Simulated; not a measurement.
Reactions of CH₈N₂Si (`CN[SiH2]N`).

Program: an electronic-structure code. Geometries: PBE0-D4/def2-TZVP. ΔE: electronic, gas phase. CCSD(T)/CBS is the MP2 limit (def2-TZVPP, def2-QZVPP) plus CCSD(T) − MP2 in def2-TZVPP, frozen cores. This one scheme is used for every species. Functionals use def2-TZVPP. def2 core potentials past Kr. For Ge, In outer-core shells are correlated without core-valence functions, which leaves a few kJ/mol of doubt a bond. Scalar relativity is left out up to krypton. One conformer a species, not always the lowest.

| reaction | MP2/CBS(def2) (kcal/mol) | r2SCAN-D4 (kcal/mol) | CCSD/CBS(def2) (kcal/mol) |
| --- | --- | --- | --- |
| `CN[SiH2]N` + `[OH][InH][Cl]` → `C[O][InH][Cl]` + `N[SiH2]N` | 5.2 | 4.2 | 4.6 |
| `CN[SiH2]N` + `OC1=NB1` → `CN[SiH3]` + `NB1N=C1O` | -5.7 | -7.7 | -5.9 |
| `CN[SiH2]N` + `N[SiH2]C[SiH2]Cl` → `N[SiH2]C[SiH2]N` + `CN[SiH2]Cl` | -1.3 | -1.9 | -1.0 |
| `CN[SiH2]N` + `[GeH3][S][GeH3]` → `N[SiH2][S][GeH3]` + `C[NH][GeH3]` | 9.7 | 10.1 | 10.3 |
| `CN[SiH2]N` + `C[SiH2]N` → `C[SiH](N)[SiH2]N` + CH₃NH₂ | 19.4 | 16.5 | 18.3 |
| `CN[SiH2]N` + `C[CH2][Ge][Cl]` → `CN[SiH](C)N` + `[CH3][Ge][Cl]` | -14.1 | -15.1 | -13.9 |
| `CN[SiH2]N` + `[SiH3][SiH2][SiH2][SiH3]` → `CN[SiH](N)[SiH3]` + trisilane | 4.4 | 3.6 | 4.0 |
| `CN[SiH2]N` + `[SiH3][InH2]` → `N[SiH2][InH2]` + `CN[SiH3]` | 6.7 | 7.5 | 7.0 |
| `CN[SiH2]N` + HCl → `CN[SiH2]Cl` + NH₃ | -13.8 | -13.6 | -12.9 |
| `CN[SiH2]N` + `CCC(Cl)Cl` → `N[SiH2]C(Cl)Cl` + ethylmethylamine | 24.7 | 22.8 | 23.6 |

**Question.** Give the CCSD(T)/CBS values in the same order. (Estimate.)

**Answer.** Computed: 4.6, -6.0, -1.3, 9.9, 17.7, -13.9, 4.0, 7.1, -13.1, 23.5 kcal/mol.

Largest T1 diagnostic: 0.016, for `C[O][InH][Cl]`.

Wall times of runs on species here (2 to 15 atoms): PBE0-D4/def2-TZVPP single point (29 runs), 0.2 to 11 s each on 2 to 4 threads, plus one NVIDIA H100 GPU for 3 of the runs; PBE0-D4/def2-TZVP vibrational analysis (23 runs), 1.5 s to 6.4 min each on 2 to 4 threads. They ran on various AMD EPYC, Arm Neoverse and Intel Xeon processors (where recorded). Some hosts and some GPUs were shared, so the times are rough. The program was a development build.
